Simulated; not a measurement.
Values are calculated unless marked as measured or tabulated.
Species: Cd4+. Configuration: [Ar] 3d10 4s2 4p5.5 4d8 5s0.5 (fractional occupations, a model configuration).

Code: a radial shooting solver on a logarithmic mesh with Libxc functionals. Model: scalar-relativistic Kohn-Sham, exchange-only PBE, spin-polarised, spherical densities, point nucleus; open shells are filled with parallel spins first (spin-orbit coupling, left out, can overturn this in heavy ions).

Energy parts (hartree):
total: -5586.58427
kinetic: 5815.91460
electron-nucleus: -13418.71992
Hartree: 2166.16756
exchange: -149.94650

Orbitals (lengths in bohr, moments of r in powers of bohr; r(90%) holds 90 % of the orbital's charge):
orbital  occ.  eigenvalue (hartree)  r(90%)     <r^2>
1s up       1             -977.0399  0.0546  0.001250
1s down     1             -977.0341  0.0546  0.001250
2s up       1             -146.9072   0.203   0.02043
2s down     1             -146.8854   0.203   0.02043
2p up       3             -132.0457   0.187   0.01611
2p down     3             -132.0265   0.187   0.01610
3s up       1             -29.11807   0.527    0.1468
3s down     1             -29.10267   0.527    0.1468
3p up       3             -24.24515   0.537    0.1480
3p down     3             -24.22763   0.537    0.1479
3d up       5             -16.62210   0.529    0.1332
3d down     5             -16.59854   0.528    0.1330
4s up       1              -5.99054    1.25    0.8515
4s down     1              -5.88887    1.25    0.8509
4p up       3              -4.53283    1.38     1.003
4p down   2.5              -4.43047    1.38     1.004
4d up       5              -2.40161    1.74     1.510
4d down     3              -2.30331    1.75     1.530
5s up     0.5              -1.67195    3.02     4.987
5s down     0              -1.61333    3.04     5.076

The highest occupied level is 5s up at -45.496 eV. Summed over all electrons, <r^2> = 24.51 bohr^2, which gives a Langevin (diamagnetic) susceptibility term of -19.4 x 10^-6 cm^3/mol.

Timing: the calculation behind this took 0.22 s of wall time on one thread (processor not recorded).
